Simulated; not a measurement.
Task: All-electron atom: a nucleus of charge 102.1 with 100 electrons in [Rn] 5f14. All-electron calculation, Dirac Kohn-Sham, PBE, spin-unpolarised, spherical densities, point nucleus. Program: a radial shooting solver on a logarithmic mesh with Libxc functionals.

Spin-orbit splittings of the eigenvalues, e(l+1/2) - e(l-1/2), with zeta = 2 splitting/(2l+1) and mean radii in bohr:

| shell | occ. | splitting (eV) | zeta (eV) | <r> j=l-1/2 | <r> j=l+1/2 |
|---|---|---|---|---|---|
| 2p | 6 | 6534 | 4356 | 0.03795 | 0.04968 |
| 3p | 6 | ? | ? | 0.1166 | 0.1376 |
| 3d | 10 | 291.3 | 116.5 | 0.1179 | 0.1238 |
| 4p | 6 | 423.7 | 282.5 | 0.2660 | 0.3056 |
| 4d | 10 | 74.06 | 29.62 | 0.2987 | 0.3099 |
| 4f | 14 | 20.83 | 5.950 | 0.2916 | 0.2969 |
| 5p | 6 | 111.6 | 74.41 | 0.5600 | 0.6429 |
| 5d | 10 | 16.31 | 6.526 | 0.6995 | 0.7276 |
| 5f | 14 | 2.372 | 0.6778 | 1.024 | 1.064 |
| 6p | 6 | 16.83 | 11.22 | 1.340 | 1.626 |

Estimate the 3p splitting.

Result: 1546 eV (zeta = 1031 eV).

Cost: the calculation behind this took 0.29 s (wall time) on one thread (processor not recorded).
